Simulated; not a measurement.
The gradient vanishes at this geometry of Sb2H2 (point group D∞h).

```xyz
4

Sb     0.0000     0.0000    -1.3696
Sb     0.0000     0.0000     1.3696
H      0.0000     0.0000    -3.1730
H      0.0000     0.0000     3.1730
```
Charge 0, spin multiplicity 1.

Is this stationary point a minimum or a saddle point for PBE-D3(BJ)/def2-TZVP with def2 ECPs, restricted? Give the evidence from the Hessian.

Saddle of order 2, 576i, 576i cm⁻¹. Harmonic wavenumbers (cm⁻¹): 576i, 576i, 170, 570, 570, 1551 (the lowest ones). The lowest imaginary mode moves mainly H4, H3. Stepping along it and relaxing lowers the energy by 53.2 kcal/mol: the network is kept, and the end is a cis-bent chain H–Sb–Sb–H, SMILES [H]/[Sb]=[Sb]\[H] (that point against this one: H–Sb 1.73 against 1.80 Å; Sb–Sb 2.67 against 2.74 Å; sorted bond angles differing by up to 86°), and the point group is then C2v (minimum). The finite-difference Hessian keeps the D3 coordination weights fixed. Another start of this set ends 2.13 kcal/mol lower than the final point (a trans-bent chain H–Sb–Sb–H; that end against this one: another conformation, H–Sb–Sb–H torsions 180° against 0°; C2h). Spin–orbit coupling is left out, which matters for heavy atoms.
